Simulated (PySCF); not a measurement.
Isomers of C7H9PS, one GFN2-xTB conformer each. Single-point energies are computed at PBE0/pcSseg-1 (PySCF, gas phase, no added dispersion term), electronic only.

```json
{"SMILES": "CSc1ccc(C)pc1", "GFN2-xTB relative energy (kJ/mol)": "4.3"}
{"SMILES": "CSc1cccc(C)p1", "GFN2-xTB relative energy (kJ/mol)": "3.5"}
{"SMILES": "CC(C)=Pc1cccs1", "GFN2-xTB relative energy (kJ/mol)": "57.4"}
{"SMILES": "CSc1cpccc1C", "GFN2-xTB relative energy (kJ/mol)": "0.0"}
{"SMILES": "C=CCPc1cccs1", "GFN2-xTB relative energy (kJ/mol)": "82.5"}
{"SMILES": "Cc1pcsc1C1CC1", "GFN2-xTB relative energy (kJ/mol)": "36.7"}
{"SMILES": "c1cc(PC2CC2)cs1", "GFN2-xTB relative energy (kJ/mol)": "57.5"}
{"SMILES": "C#CCP1(=S)CC=CC1", "GFN2-xTB relative energy (kJ/mol)": "75.9"}
```

Conformers: `[CH3:1][S:2][c:3]1[cH:4][cH:5][c:6]([CH3:7])[p:8][cH:9]1` with C1–S2–C3–C4 180°; `[CH3:1][S:2][c:3]1[cH:4][cH:5][cH:6][c:7]([CH3:8])[p:9]1` with C1–S2–C3–C4 180°; `[CH3:1][C:2]([CH3:3])=[P:4][c:5]1[cH:6][cH:7][cH:8][s:9]1` with C2–P4–C5–C6 -176°; `[CH3:1][S:2][c:3]1[cH:4][p:5][cH:6][cH:7][c:8]1[CH3:9]` with C1–S2–C3–C4 0°; `[CH2:1]=[CH:2][CH2:3][PH:4][c:5]1[cH:6][cH:7][cH:8][s:9]1` with C1–C2–C3–P4 -108°, C2–C3–P4–C5 163°, C3–P4–C5–C6 111°; `[CH3:1][c:2]1[p:3][cH:4][s:5][c:6]1[CH:7]1[CH2:8][CH2:9]1` with S5–C6–C7–C8 34°; `[cH:1]1[cH:2][c:3]([PH:4][CH:5]2[CH2:6][CH2:7]2)[cH:8][s:9]1` with C2–C3–P4–C5 -144°, C3–P4–C5–C6 -171°; `[CH:1]#[C:2][CH2:3][P:4]1(=[S:5])[CH2:6][CH:7]=[CH:8][CH2:9]1` with C2–C3–P4–S5 179°.

Task: What does PBE0/pcSseg-1 give for the same structures?

Result: 
```tsv
SMILES	PBE0/pcSseg-1 E (Eh)	PBE0/pcSseg-1 (kJ/mol)	GFN2-xTB (kJ/mol)	point group
CSc1cccc(C)p1	-1011.03344	0.0	3.5	Cs
CSc1cpccc1C	-1011.03339	0.1	0.0	Cs
CSc1ccc(C)pc1	-1011.03230	3.0	4.3	near Cs
CC(C)=Pc1cccs1	-1011.00813	66.5	57.4	near Cs
Cc1pcsc1C1CC1	-1011.00566	72.9	36.7	Cs
C=CCPc1cccs1	-1011.00045	86.6	82.5	C1
c1cc(PC2CC2)cs1	-1010.99568	99.1	57.5	C1
C#CCP1(=S)CC=CC1	-1010.98600	124.6	75.9	Cs
```

GFN2-xTB puts CSc1cpccc1C lowest instead; measured from each level's own lowest isomer, the values differ by up to 48.7 kJ/mol (C#CCP1(=S)CC=CC1: 75.9 against 124.6). As drawn, the lowest has an aromatic ring, which the highest lacks; the highest has a C≡C bond and a C=C bond outside aromatic rings, which the lowest lacks. Neighbours about 10 kJ/mol apart or less (CSc1cccc(C)p1 and CSc1cpccc1C; CSc1cpccc1C and CSc1ccc(C)pc1; CC(C)=Pc1cccs1 and Cc1pcsc1C1CC1) can change places with a better method, another conformer or zero-point energy.

Task: Which frontier levels, dipoles and rotational constants go with these structures?

Result: 
```
          SMILES  HOMO (eV, PBE0/pcSseg-1)  LUMO (eV)  dipole (D)       A, B, C (MHz)
   CSc1cccc(C)p1                     -6.14      -1.37        0.93  2290, 855.5, 627.8
     CSc1cpccc1C                     -6.33      -1.35        1.39  1829, 960.3, 634.7
   CSc1ccc(C)pc1                     -6.17      -1.44        0.46  2969, 683.5, 559.5
  CC(C)=Pc1cccs1                     -6.13      -1.54        1.25  2838, 767.7, 609.4
   Cc1pcsc1C1CC1                     -6.47      -1.20        2.17  2055, 985.0, 705.4
    C=CCPc1cccs1                     -6.74      -0.90        1.12  2854, 626.9, 558.3
 c1cc(PC2CC2)cs1                     -6.47      -0.51        1.06  2966, 646.1, 551.5
C#CCP1(=S)CC=CC1                     -6.51       0.11        4.36   1620, 1077, 803.4
```

Task: As an exercise, what shares would exp(−E/RT) give at 298.15 K from these electronic energies alone (no entropy, no degeneracies)?

Result: RT = 2.479 kJ/mol: CSc1cccc(C)p1 44.5 %, CSc1cpccc1C 42.2 %, CSc1ccc(C)pc1 13.3 %, CC(C)=Pc1cccs1 under 0.1 %, Cc1pcsc1C1CC1 under 0.1 %, C=CCPc1cccs1 under 0.1 %, c1cc(PC2CC2)cs1 under 0.1 %, C#CCP1(=S)CC=CC1 under 0.1 %.

Time and hardware: 8 timed runs behind this (PBE0/pcSseg-1 NMR shielding; inputs of 18 atoms) needed 35 s to 2.4 min of wall time each (median 63 s), on one thread of various Arm Neoverse and Intel Xeon processors (where recorded). Some hosts were shared, so the times are rough.
